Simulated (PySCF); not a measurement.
A GIAO shielding run with PySCF (density fitting, non-relativistic, gas phase) on `InChI=1S/C2H8ClOPSi/c1-4-6(5)2-3/h6H,2,5H2,1H3/t6-/m0/s1`:

```
$ OMP_NUM_THREADS=1 python probes_run.py task.json out

{"job": {"kind": "nmr", "xc": "PBE0", "basis": "pcSseg-1"}, "charge": 0, "multiplicity": 1}
C     -2.061697    -0.857927    -0.109104
O     -1.188885     0.151820     0.324398
Si     0.281943     0.549168    -0.209426
P      0.831970     2.083377     1.314454
C      1.531545    -0.899679    -0.031700
Cl     1.102845    -2.236820    -1.135032
H     -1.543450    -1.813524    -0.187895
H     -2.480501    -0.602734    -1.083768
H     -2.866048    -0.936668     0.621864
H      0.279173     0.906730    -1.635274
H      0.063823     3.090891     0.763822
H      1.971498     2.495482     0.647845
H      1.525459    -1.317271     0.973909
H      2.551646    -0.613317    -0.276261
```

Hardware: 1 thread of an Arm Neoverse V1, shared host. The job also computes population analyses, field gradients.

**Question.** How large is the calculation?

**Answer.** 74 electrons, 163 basis functions and 918 auxiliary functions.

**Question.** How long does it take, and how much memory does it need?

**Answer.** 32 s of wall time, with 13 SCF cycles and 4 response iterations; peak memory 0.74 GiB. Times on a shared host scatter by some tens of per cent.
